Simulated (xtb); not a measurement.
C₆H₁₆NSi, charge +1, singlet, from a rough starting geometry (a state made from the parent by changing its charge); GFN2-xTB in xtb.

Input for xtb:
```
$ xtb mol.xyz --gfn 2 --chrg 1 --opt vtight --json

# file mol.xyz
24

C      1.81178279     0.32923895    -1.31578544
C      1.20701492    -0.49540846    -0.23840327
C      2.22798487    -0.86004246     0.89459169
N     -0.05335985     0.24000571     0.25310440
Si     0.12382653     1.35902930     1.51389610
C     -1.24405816    -0.08667981    -0.40050751
C     -1.86901139    -1.35934370     0.28866044
C     -2.25216433     1.04071656    -0.59872334
H      1.17268733     0.55595116    -2.13247029
H      2.62971772    -0.25368517    -1.79775699
H      2.22718486     1.24004214    -0.93052299
H      0.84346922    -1.43574946    -0.66099743
H      1.68605313    -1.27854132     1.72887893
H      2.82388645    -1.58070668     0.51637710
H      2.79474804    -0.02826984     1.11883024
H     -1.08458169     2.16381829     1.83621099
H      1.31606812     1.61053123     2.22421602
H     -0.91488064    -0.41252192    -1.46206106
H     -1.23672517    -2.14794500     0.32947310
H     -2.13440038    -1.01847667     1.30268278
H     -2.76265573    -1.55273064    -0.28317853
H     -2.71201078     1.22374203     0.39069217
H     -3.00786271     0.74778196    -1.28940011
H     -1.71609916     1.92386506    -0.90627976
```

Q: What does xtb print? Leave out banner, timings and long lists.

A: 
```
   ID    Z sym.   atoms
    1    6 C      1-3, 6-8
    2    7 N      4
    3   14 Si     5
    4    1 H      9-24

           -------------------------------------------------
          |                Calculation Setup                |
           -------------------------------------------------

           -------------------------------------------------
          |                 G F N 2 - x T B                 |
           -------------------------------------------------

          ...................................................
          :                      SETUP                      :
          :.................................................:
          :  # basis functions                  54          :
          :  # atomic orbitals                  53          :
          :  # shells                           33          :
          :  # electrons                        48          :
          :  max. iterations                   250          :
          :  Hamiltonian                  GFN2-xTB          :
          :  restarted?                      false          :
          :  GBSA solvation                  false          :
          :  PC potential                    false          :
          :  electronic temp.          300.0000000     K    :
          :  accuracy                    1.0000000          :
          :  -> integral cutoff          0.2500000E+02      :
          :  -> integral neglect         0.1000000E-07      :
          :  -> SCF convergence          0.1000000E-05 Eh   :
          :  -> wf. convergence          0.1000000E-03 e    :
          :  Broyden damping             0.4000000          :
          :  net charge                          1          :
          :  unpaired electrons                  0          :
          ...................................................

 iter      E             dE          RMSdq      gap      omega  full diag
   1    -25.5500375 -0.255500E+02  0.438E+00    3.64       0.0  T
   2    -25.6427216 -0.926840E-01  0.302E+00    2.72       1.0  T
   3    -25.6430165 -0.294956E-03  0.179E+00    2.96       1.0  T
   4    -25.6330516  0.996495E-02  0.866E-01    2.33       1.0  T
   5    -25.6449461 -0.118945E-01  0.577E-01    2.95       1.0  T
   6    -25.6479807 -0.303462E-02  0.143E-01    2.76       1.0  T
   7    -25.6479975 -0.168021E-04  0.720E-02    2.74       1.0  T
   8    -25.6480082 -0.106145E-04  0.174E-02    2.77       1.2  T
[...]
 * total energy  :   -25.2841790 Eh     change       -0.3740233E-05 Eh
 * total energy  :   -25.2841826 Eh     change       -0.3547306E-05 Eh
 * total energy  :   -25.2841836 Eh     change       -0.1071281E-05 Eh
 * total energy  :   -25.2841841 Eh     change       -0.4935485E-06 Eh
 * total energy  :   -25.2841844 Eh     change       -0.3156081E-06 Eh
 * total energy  :   -25.2841848 Eh     change       -0.3657955E-06 Eh
 * total energy  :   -25.2841850 Eh     change       -0.2242876E-06 Eh
 * total energy  :   -25.2841852 Eh     change       -0.1248895E-06 Eh
 * total energy  :   -25.2841853 Eh     change       -0.1121526E-06 Eh
 * total energy  :   -25.2841854 Eh     change       -0.1307989E-06 Eh
 * total energy  :   -25.2841855 Eh     change       -0.1189738E-06 Eh
 * total energy  :   -25.2841856 Eh     change       -0.7270881E-07 Eh
   *** GEOMETRY OPTIMIZATION CONVERGED AFTER 19 ITERATIONS ***
         :: total energy             -25.284185586429 Eh    ::
[...]
     2   6 C    3.952 --     3 C    1.011     1 C    1.000    12 H    0.954
                             4 N    0.944
     3   6 C    3.988 --     2 C    1.011    13 H    0.978    14 H    0.973
                            15 H    0.972
     4   7 N    3.545 --     5 Si   1.488     6 C    0.945     2 C    0.944
     5  14 Si   3.478 --     4 N    1.488    17 H    0.885    16 H    0.885
     6   6 C    3.952 --     8 C    1.012     7 C    0.999    18 H    0.954
                             4 N    0.945
     7   6 C    3.987 --     6 C    0.999    20 H    0.982    19 H    0.982
                            21 H    0.975
     8   6 C    3.988 --     6 C    1.012    24 H    0.977    23 H    0.972
                            22 H    0.971
     9   1 H    0.996 --     1 C    0.982
    10   1 H    0.993 --     1 C    0.975
    11   1 H    0.997 --     1 C    0.982
    12   1 H    0.994 --     2 C    0.954
    13   1 H    0.997 --     3 C    0.978
    14   1 H    0.992 --     3 C    0.973
    15   1 H    0.996 --     3 C    0.972
    16   1 H    0.997 --     5 Si   0.885
    17   1 H    0.997 --     5 Si   0.885
    18   1 H    0.994 --     6 C    0.954
    19   1 H    0.996 --     7 C    0.982
    20   1 H    0.997 --     7 C    0.982
    21   1 H    0.993 --     7 C    0.975
    22   1 H    0.996 --     8 C    0.971
    23   1 H    0.992 --     8 C    0.972
    24   1 H    0.997 --     8 C    0.977
 ---------------------------------------------------------------------------

Topologies differ in total number of bonds
Writing topology from bond orders to xtbtopo.mol

molecular dipole:
                 x           y           z       tot (Debye)
 q only:        0.067       1.255       1.385
   full:        0.081       1.460       1.606       5.521
molecular quadrupole (traceless):
                xx          xy          yy          xz          yz          zz
 q only:        0.886      -1.034      -0.981       1.272       7.433       0.095
  q+dip:       -0.038      -1.109      -0.809       1.607      10.291       0.847
   full:       -0.919      -0.517      -0.246       1.036       8.662       1.165

optimized geometry written to: xtbopt.xyz

           -------------------------------------------------
          | TOTAL ENERGY              -25.284185586429 Eh   |
          | GRADIENT NORM               0.000030599345 Eh/α |
          | HOMO-LUMO GAP               2.976408902361 eV   |
           -------------------------------------------------
```
